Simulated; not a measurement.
Cu(CO)(NH2) (CH2CuNO), 6 atoms. Hardware: 4 threads of Arm Neoverse V2 on a shared host.

Correlated methods freeze 12 core orbitals.

Question: How many basis functions does each of these runs have, and roughly what does it cost? PBE0-D4/def2-TZVP, charge 0 singlet, energy, from earlier orbitals; CCSD(T)/def2-TZVPP, charge 0 singlet, energy, from earlier orbitals; RPA@PBE/def2-TZVP, charge 0 singlet, energy, from earlier orbitals; BHLYP-D4/def2-TZVP, charge 0 singlet, energy, from earlier orbitals; PBE-D4/def2-TZVP, charge 1 doublet at the geometry of the charge 0 singlet, energy, from earlier orbitals; LDA (SPW92)/def2-TZVP, charge 0 singlet, energy, from earlier orbitals; PBE0-D4/def2-SVP, charge -1 doublet at the geometry of the charge 0 singlet, energy with a search over starts; r2SCAN-D4/def2-TZVP, charge 1 doublet at the geometry of the charge 0 singlet, energy, from earlier orbitals; PBE0-D4/def2-TZVPD, charge -1 doublet at the geometry of the charge 0 singlet, energy, from earlier orbitals; r2SCAN-D4/def2-TZVP, charge 0 singlet, energy, from earlier orbitals; BLYP-D4/def2-TZVP, charge 0 singlet, energy, from earlier orbitals; CCSD(T)/def2-TZVPP, charge 1 doublet at the geometry of the charge 0 singlet, energy, from earlier orbitals.

Answer: Other jobs shared the machine, so times can vary by a factor of up to 3. A dash marks memory too small to be measured apart from the calling script's.

| run | functions | fitting or Cholesky vectors | wall time | peak host memory (GiB) |
| --- | --- | --- | --- | --- |
| LDA (SPW92)/def2-TZVP, charge 0 singlet, energy, from earlier orbitals | 150 | 1027 | 0.75 s | – |
| BLYP-D4/def2-TZVP, charge 0 singlet, energy, from earlier orbitals | 150 | 1027 | 1.4 s | – |
| PBE0-D4/def2-TZVP, charge 0 singlet, energy, from earlier orbitals | 150 | 1116 | 1.6 s | – |
| BHLYP-D4/def2-TZVP, charge 0 singlet, energy, from earlier orbitals | 150 | 1223 | 1.8 s | – |
| PBE-D4/def2-TZVP, charge 1 doublet at the geometry of the charge 0 singlet, energy, from earlier orbitals | 150 | 1027 | 2 s | – |
| RPA@PBE/def2-TZVP, charge 0 singlet, energy, from earlier orbitals | 150 | 1172 | 2.5 s | – |
| r2SCAN-D4/def2-TZVP, charge 0 singlet, energy, from earlier orbitals | 150 | 1027 | 2.6 s | – |
| PBE0-D4/def2-SVP, charge -1 doublet at the geometry of the charge 0 singlet, energy with a search over starts | 83 | 870 | 5.5 s | – |
| r2SCAN-D4/def2-TZVP, charge 1 doublet at the geometry of the charge 0 singlet, energy, from earlier orbitals | 150 | 1027 | 5.5 s | – |
| PBE0-D4/def2-TZVPD, charge -1 doublet at the geometry of the charge 0 singlet, energy, from earlier orbitals | 180 | 1187 | 9 s | 0.77 |
| CCSD(T)/def2-TZVPP, charge 0 singlet, energy, from earlier orbitals | 185 | 1216 | 46 s | 1.9 |
| CCSD(T)/def2-TZVPP, charge 1 doublet at the geometry of the charge 0 singlet, energy, from earlier orbitals | 185 | 1216 | 10 min | 2.5 |
